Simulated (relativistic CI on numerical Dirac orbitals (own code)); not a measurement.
**Electric-dipole lines of Es70+**

Calculated at this level of theory: Dirac-Coulomb-Breit CI, separate exchange-only KLI orbitals for each configuration, model QED, unscaled Slater integrals (own radial code, finite nucleus).

Configurations in the expansion (outside the closed core [Ar]): 3d10 4s, 3d10 4p, 3d10 4d, 3d10 4f, 3d10 5s, 3d10 5p, 3d10 5d, 3d10 5f, 3d10 5g, 3d9 4p2, 3d9 4s2, 3d8 4s 4p2, 3d10 6s, 3d9 4p 4d, 3d10 6p, 3d10 6d, 3d9 4s 4p, 3d9 4p 4f, 3d10 6f, 3d8 4s 4d2, 3d9 4d2, 3d8 4s 4f2, 3d9 4d 4f, 3d10 7s, 3d9 4s 4d, 3d9 4f2, 3d9 4s 4f, 3d10 8s, 3d8 4s2 4p, 3d9 4s 5s, 3d8 4s2 4d, 3d9 4s 5p, 3d8 4s2 4f, 3d8 4s 4p 4d, 3d9 4s 5d, 3d9 4s 5f. Levels of other configurations are missing.

| λ vac (Å) | Lower | Upper | A (s⁻¹) | log gf | S velocity/length |
| --- | --- | --- | --- | --- | --- |
| 2.6613 | 3d10 4s 2S_1/2 [1] | 3d9 4s 4f 2P°_3/2 [201] | 9.35e+14 | 0.60 | 0.99 |
| 2.6626 | 3d10 4p 2P°_1/2 [2] | 3d9 4p 4f 2P_1/2 [257] | 1.46e+15 | 0.49 | 0.96 |
| 2.6635 | 3d10 4s 2S_1/2 [1] | 3d9 4s 4f 2P°_1/2 [199] | 1.39e+15 | 0.47 | 0.99 |
| 2.6658 | 3d10 4p 2P°_1/2 [2] | 3d9 4p 4f 2D_3/2 [254] | 1.47e+15 | 0.80 | 0.96 |
| 2.6661 | 3d10 4s 2S_1/2 [1] | 3d9 4s 4f 2P°_3/2 [196] | 4.40e+14 | 0.27 | 0.99 |
| 2.7888 | 3d10 4p 2P°_3/2 [3] | 3d9 4d2 2P_3/2 [358] | 1.68e+14 | -0.11 | 0.94 |
| 2.8005 | 3d10 4p 2P°_3/2 [3] | 3d9 4p 4f 2S_1/2 [355] | 9.97e+14 | 0.37 | 0.96 |
| 2.8013 | 3d10 4s 2S_1/2 [1] | 3d9 4s 4f 2P°_1/2 [142] | 9.89e+14 | 0.37 | 0.99 |
| 2.8027 | 3d10 4s 2S_1/2 [1] | 3d9 4s 4f 2P°_3/2 [141] | 1.02e+15 | 0.68 | 0.99 |
| 2.8033 | 3d10 4p 2P°_3/2 [3] | 3d9 4p 4f 2D_5/2 [354] | 9.99e+14 | 0.85 | 0.96 |
| 2.8043 | 3d10 4p 2P°_1/2 [2] | 3d9 4p 4f 2D_3/2 [187] | 1.05e+15 | 0.69 | 0.96 |
| 2.8047 | 3d10 4p 2P°_1/2 [2] | 3d9 4p 4f 2P_1/2 [186] | 1.06e+15 | 0.40 | 0.96 |
| 2.8050 | 3d10 4p 2P°_3/2 [3] | 3d9 4p 4f 2P_3/2 [353] | 8.28e+14 | 0.59 | 0.96 |
| 4.5068 | 3d10 4d 2D_5/2 [5] | 3d10 6f 2F°_7/2 [35] | 3.95e+13 | -0.02 | 0.96 |
| 5.9422 | 3d10 4p 2P°_3/2 [3] | 3d10 5d 2D_5/2 [12] | 3.38e+13 | 0.03 | 1.01 |
| 6.3267 | 3d10 4d 2D_3/2 [4] | 3d10 5f 2F°_5/2 [13] | 6.20e+13 | 0.35 | 0.99 |
| 6.5937 | 3d10 4d 2D_5/2 [5] | 3d10 5f 2F°_7/2 [14] | 6.73e+13 | 0.55 | 0.99 |
| 7.3130 | 3d10 4f 2F°_5/2 [6] | 3d10 5g 2G_7/2 [15] | 1.14e+14 | 0.86 | 0.97 |
| 7.4099 | 3d10 4f 2F°_7/2 [7] | 3d10 5g 2G_9/2 [16] | 1.17e+14 | 0.98 | 0.97 |
| 7.6931 | 3d10 4p 2P°_3/2 [3] | 3d10 5s 2S_1/2 [8] | 4.37e+13 | -0.11 | 1.01 |
| 11.980 | 3d10 5d 2D_3/2 [11] | 3d10 6f 2F°_5/2 [33] | 1.46e+13 | 0.28 | 0.99 |
| 12.430 | 3d10 5d 2D_5/2 [12] | 3d10 6f 2F°_7/2 [35] | 1.65e+13 | 0.48 | 0.99 |
| 16.990 | 3d9 4p2 2D_5/2 [25] | 3d9 4p 4d 2D°_5/2 [86] | 1.14e+13 | 0.47 | 1.01 |
| 17.012 | 3d9 4s 4p 2F°_5/2 [20] | 3d9 4s 4d 4F_7/2 [58] | 6.44e+12 | 0.35 | 1.02 |
| 17.092 | 3d9 4p2 2D_5/2 [25] | 3d9 4p 4d 2F°_7/2 [85] | 1.11e+13 | 0.59 | 1.03 |
| 17.104 | 3d9 4s 4p 2F°_5/2 [27] | 3d9 4s 4d 2G_7/2 [103] | 1.12e+13 | 0.59 | 1.02 |
| 17.126 | 3d9 4s 4p 2F°_7/2 [19] | 3d9 4s 4d 2G_9/2 [55] | 1.12e+13 | 0.69 | 1.02 |
| 17.218 | 3d10 4p 2P°_1/2 [2] | 3d10 4d 2D_3/2 [4] | 8.10e+12 | 0.16 | 1.02 |
| 18.674 | 3d9 4s2 2D_5/2 [17] | 3d9 4s 4p 2D°_5/2 [43] | 9.09e+12 | 0.45 | 0.91 |
| 18.720 | 3d9 4s 4p 4D°_5/2 [18] | 3d9 4p2 4D_7/2 [44] | 4.77e+12 | 0.30 | 1.01 |
| 18.757 | 3d9 4s2 2D_5/2 [17] | 3d9 4s 4p 2P°_3/2 [42] | 9.15e+12 | 0.29 | 0.92 |
| 18.780 | 3d9 4s2 2D_3/2 [22] | 3d9 4s 4p 2F°_5/2 [66] | 8.99e+12 | 0.46 | 0.91 |
| 18.803 | 3d9 4s2 2D_5/2 [17] | 3d9 4s 4p 2F°_7/2 [41] | 9.03e+12 | 0.58 | 0.91 |
| 18.964 | 3d9 4s 4d 2G_9/2 [55] | 3d9 4p 4d 2H°_11/2 [209] | 9.51e+12 | 0.79 | 1.02 |
| 18.986 | 3d10 4s 2S_1/2 [1] | 3d10 4p 2P°_3/2 [3] | 6.44e+12 | 0.14 | 0.97 |
| 19.296 | 3d9 4s 4p 2F°_7/2 [41] | 3d9 4p2 4F_9/2 [144] | 7.11e+12 | 0.60 | 1.01 |
| 35.915 | 3d10 5p 2P°_1/2 [9] | 3d10 5d 2D_3/2 [11] | 2.61e+12 | 0.31 | 1.01 |
| 36.300 | 3d10 4d 2D_3/2 [4] | 3d10 4f 2F°_5/2 [6] | 7.97e+11 | -0.02 | 1.00 |
| 37.236 | 3d10 4p 2P°_3/2 [3] | 3d10 4d 2D_5/2 [5] | 1.07e+12 | 0.13 | 1.02 |
| 39.633 | 3d10 5s 2S_1/2 [8] | 3d10 5p 2P°_3/2 [10] | 1.97e+12 | 0.27 | 1.01 |
| 45.022 | 3d10 4d 2D_5/2 [5] | 3d10 4f 2F°_7/2 [7] | 4.51e+11 | 0.04 | 1.00 |
| 64.604 | 3d10 6p 2P°_1/2 [24] | 3d10 6d 2D_3/2 [31] | 1.00e+12 | 0.40 | 1.01 |
| 76.511 | 3d10 5p 2P°_3/2 [10] | 3d10 5d 2D_5/2 [12] | 3.60e+11 | 0.28 | 1.01 |
| 78.669 | 3d10 5d 2D_3/2 [11] | 3d10 5f 2F°_5/2 [13] | 2.85e+11 | 0.20 | 1.00 |
| 97.775 | 3d10 5d 2D_5/2 [12] | 3d10 5f 2F°_7/2 [14] | 1.61e+11 | 0.27 | 1.00 |

Terms are leading LS components. Brackets give the number of a level in order of energy, since labels repeat. The list gives strong lines, with weight on those to low levels, among the lowest 400 of 3396 levels, so that lines to higher ones, which can be the strongest, are missing. Levels whose partners in the same complex of configurations lie outside the list can be far off, and so can their lines. Rates are taken at the computed energies, electric ones in the length gauge. A velocity-to-length ratio far from 1 marks an uncertain rate.

At this charge energies of transitions that change n are usually good to better than 1 %, and those within a shell (Δn = 0) to a few per cent.

(1) From the table, what is the radiative lifetime of 3d10 6f 2F°_7/2?

Results:

(1) The listed rates from this level add up to about 5.60e+13 s⁻¹, 99 % of its decay; with all channels τ = 1.76e-14 s.

LS names give the leading component of a level, which can be under half, so a name can repeat, a term be missing and a line seem to break the LS rules.

Timing: the run behind this took 4.9 s of wall time on one thread (processor not recorded).
